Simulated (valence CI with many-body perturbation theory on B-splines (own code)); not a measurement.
## E1 line list for Pa59+

Calculated by valence CI with perturbative core correlation (CI+MBPT): four valence electrons over a frozen Dirac-Fock core [Ar] 3d10, a basis of 11 s, 11 p, 10 d, 8 f, 5 g, 2 h functions for each j, with the one-electron correlation potential Σ1, the two-electron term Σ2, the three-electron term Σ3, Breit, model QED; selected CI, second order for the rest, scaled by the run's own slope (own B-spline code, finite nucleus).

The last digits are not significant, and no measured levels were compared; by estimate large intervals hold to a few tenths of a per cent, small ones and those within an open d or f shell to about a per cent. Among the levels kept, up to 430 cm⁻¹ of a level comes from second order outside the variational space, and about a tenth of that is noise between levels of different J, which matters for small intervals.

Lines 101 to 150 of 572 in falling wavelength, among levels below 10638 × 10³ cm⁻¹, chosen from the strongest by gf and those to the six lowest levels. Wavelengths and rates use the calculated energies. Electric multipoles are in the length gauge, E1 and E2 with the static RPA response of the core. Weak lines are less certain than strong ones. Lines between different terms over intervals too small for the method are left out, as are lines whose strength nearly cancels. The highest levels of a list are the least certain.

Levels are named by their leading jj configuration (3d3/2^4 stands for four electrons in 3d with j = 3/2), which in mixed levels can hold well under half, so a name can repeat and another be missing. Letters in brackets count levels of one name in rising energy.

```tsv
λ vac (Å)	Upper	Lower	A (s⁻¹)	S (a.u.)
48.88	(4s 4p1/2 4p3/2 4f7/2) J=3 [a]	(4s 4p1/2 4p3/2 4d5/2) J=2 [a]	2.06e+11	8.30e-02
48.75	(4s^2 4p1/2 4f7/2) J=3	(4s^2 4p1/2 4d5/2) J=2	3.92e+11	1.57e-01
48.69	(4s 4p1/2 4p3/2 4f7/2) J=4 [b]	(4s 4p1/2 4p3/2 4d5/2) J=3 [a]	4.70e+10	2.41e-02
48.62	(4s 4p1/2 4p3/2 4f7/2) J=4 [c]	(4s 4p1/2 4p3/2 4d5/2) J=4 [c]	6.91e+10	3.53e-02
48.46	(4s 4p1/2 4p3/2 4f7/2) J=5 [d]	(4s 4p1/2 4p3/2 4d5/2) J=4 [c]	1.42e+11	8.75e-02
48.41	(4s 4p1/2 4p3/2 4f7/2) J=3 [b]	(4s 4p1/2 4p3/2 4d5/2) J=3 [b]	1.08e+11	4.23e-02
48.39	(4s 4p1/2^2 4f7/2) J=4	(4s 4p1/2^2 4d5/2) J=3	3.09e+11	1.56e-01
48.15	(4s^2 4p3/2 4f7/2) J=3	(4s^2 4p3/2 4d5/2) J=2	3.55e+11	1.37e-01
48.04	(4s 4p1/2 4p3/2 4f7/2) J=2 [b]	(4s 4p1/2 4p3/2 4d5/2) J=2 [b]	2.49e+11	6.81e-02
47.86	(4s 4p1/2 4p3/2 4f7/2) J=3 [c]	(4s 4p1/2 4p3/2 4d5/2) J=3 [c]	8.46e+10	3.20e-02
47.82	(4s 4p1/2 4p3/2 4f7/2) J=4 [d]	(4s 4p1/2 4p3/2 4d5/2) J=3 [c]	2.82e+11	1.37e-01
47.57	(4s 4p1/2 4p3/2 4f7/2) J=2 [a]	(4s 4p1/2 4p3/2 4d5/2) J=2 [a]	1.03e+11	2.74e-02
47.54	(4s 4p1/2 4p3/2 4f5/2) J=4 [d]	(4s 4p1/2 4p3/2 4d5/2) J=3 [a]	6.22e+10	2.97e-02
47.29	(4s 4p1/2 4d5/2^2) J=2 [a]	(4s 4p1/2 4p3/2 4d5/2) J=1 [c]	1.60e+11	4.16e-02
47.08	(4s 4p1/2 4p3/2 4f7/2) J=6	(4s 4p1/2 4p3/2 4d5/2) J=5	3.74e+11	2.50e-01
47.05	(4s 4p1/2 4p3/2 4f7/2) J=4 [c]	(4s 4p1/2 4p3/2 4d5/2) J=4 [b]	5.39e+10	2.49e-02
47.03	(4s 4p1/2 4p3/2 4f7/2) J=4 [a]	(4s 4p1/2 4p3/2 4d5/2) J=4 [a]	6.39e+10	2.95e-02
46.95	(4s 4p1/2 4p3/2 4f7/2) J=5 [a]	(4s 4p1/2 4p3/2 4d5/2) J=4 [a]	2.58e+11	1.45e-01
46.90	(4s 4p1/2 4p3/2 4f7/2) J=5 [d]	(4s 4p1/2 4p3/2 4d5/2) J=4 [b]	2.57e+11	1.44e-01
46.89	(4s 4p1/2 4d3/2 4d5/2) J=4 [b]	(4s 4p1/2 4p3/2 4d3/2) J=3 [c]	8.52e+10	3.90e-02
46.84	(4s^2 4p3/2 4f7/2) J=5	(4s^2 4p3/2 4d5/2) J=4	5.09e+11	2.84e-01
46.77	(4s 4p1/2 4d3/2 4d5/2) J=3 [d]	(4s 4p1/2 4p3/2 4d3/2) J=2 [d]	8.86e+10	3.13e-02
46.45	(4s^2 4p3/2 4f7/2) J=4 [b]	(4s^2 4p3/2 4d5/2) J=4	1.44e+11	6.40e-02
46.44	(4s 4p1/2 4p3/2 4f7/2) J=5 [c]	(4s 4p1/2 4p3/2 4d5/2) J=5	1.83e+11	9.95e-02
46.37	(4s^2 4p3/2 4f7/2) J=2	(4s^2 4p3/2 4d5/2) J=2	3.04e+11	7.48e-02
46.34	(4s 4p1/2 4p3/2 4f7/2) J=5 [b]	(4s 4p1/2 4p3/2 4d5/2) J=4 [a]	2.24e+11	1.21e-01
46.34	(4s 4p1/2 4d3/2 4d5/2) J=3 [b]	(4s 4p1/2 4p3/2 4d3/2) J=3 [c]	1.17e+11	4.01e-02
46.32	(4s 4p1/2 4p3/2 4d5/2) J=2 [b]	(4s 4p1/2 4p3/2^2) J=2 [b]	2.13e+11	5.23e-02
46.30	(4s 4p1/2 4p3/2 4f5/2) J=2 [d]	(4s 4p1/2 4p3/2 4d5/2) J=2 [a]	9.54e+10	2.34e-02
46.14	(4s 4p1/2 4d5/2^2) J=3 [a]	(4s 4p1/2 4p3/2 4d5/2) J=2 [c]	3.92e+11	1.33e-01
46.11	(4s 4p1/2 4p3/2 4f7/2) J=4 [d]	(4s 4p1/2 4p3/2 4d5/2) J=3 [b]	1.74e+11	7.56e-02
46.08	(4s 4p1/2 4d3/2 4d5/2) J=4 [b]	(4s 4p1/2 4p3/2 4d3/2) J=3 [b]	6.50e+10	2.82e-02
46.05	(4s 4p1/2 4p3/2 4f7/2) J=2 [c]	(4s 4p1/2 4p3/2 4d5/2) J=1 [a]	1.40e+11	3.36e-02
45.99	(4s 4p1/2 4p3/2 4f7/2) J=3 [d]	(4s 4p1/2 4p3/2 4d5/2) J=2 [b]	8.61e+10	2.89e-02
45.90	(4s 4p1/2 4d3/2 4d5/2) J=4 [a]	(4s 4p1/2 4p3/2 4d3/2) J=4	5.66e+10	2.43e-02
45.89	(4s 4p1/2 4d5/2^2) J=2 [a]	(4s 4p1/2 4p3/2 4d5/2) J=1 [b]	2.51e+11	5.98e-02
45.88	(4s 4p1/2 4d5/2^2) J=4 [a]	(4s 4p1/2 4p3/2 4d5/2) J=3 [c]	4.05e+11	1.74e-01
45.58	(4s 4p1/2 4d5/2^2) J=1 [a]	(4s 4p1/2 4p3/2 4d5/2) J=2 [d]	1.84e+11	2.58e-02
45.47	(4s 4p1/2 4d5/2^2) J=2 [b]	(4s 4p1/2 4p3/2 4d5/2) J=3 [d]	1.72e+11	3.99e-02
45.42	(4s 4p1/2 4p3/2 4f5/2) J=2 [b]	(4s 4p1/2 4p3/2 4d3/2) J=2 [d]	9.74e+10	2.25e-02
45.32	(4s 4p1/2 4d5/2^2) J=4 [b]	(4s 4p1/2 4p3/2 4d5/2) J=3 [d]	1.19e+12	4.93e-01
45.32	(4s 4p1/2 4p3/2 4f7/2) J=3 [d]	(4s 4p1/2 4p3/2 4d5/2) J=3 [b]	1.14e+11	3.67e-02
45.25	(4s 4p1/2 4p3/2 4f5/2) J=4 [c]	(4s 4p1/2 4p3/2 4d5/2) J=4 [a]	1.22e+11	5.01e-02
45.24	(4s 4p1/2 4d5/2^2) J=3 [b]	(4s 4p1/2 4p3/2 4d5/2) J=2 [d]	1.38e+12	4.42e-01
45.19	(4s 4p1/2 4d5/2^2) J=2 [b]	(4s 4p1/2 4p3/2 4d5/2) J=2 [c]	3.57e+11	8.12e-02
45.14	(4s 4p1/2 4d5/2^2) J=5	(4s 4p1/2 4p3/2 4d5/2) J=4 [c]	6.93e+11	3.46e-01
45.13	(4s 4p1/2 4p3/2 4f7/2) J=4 [d]	(4s 4p1/2 4p3/2 4d5/2) J=3 [a]	8.79e+10	3.59e-02
44.92	(4s 4p1/2 4d3/2 4d5/2) J=1 [c]	(4s 4p1/2 4p3/2 4d3/2) J=0 [b]	1.68e+11	2.25e-02
44.91	(4s 4p1/2 4d5/2^2) J=2 [b]	(4s 4p1/2 4p3/2 4d5/2) J=1 [c]	2.29e+11	5.13e-02
44.91	(4s^2 4d5/2^2) J=2	(4s^2 4p3/2 4d5/2) J=1	6.49e+11	1.45e-01
```

A run of the calculation behind this needed 2.2 min of wall time on one thread of Arm Neoverse V2. The host was shared with other jobs.
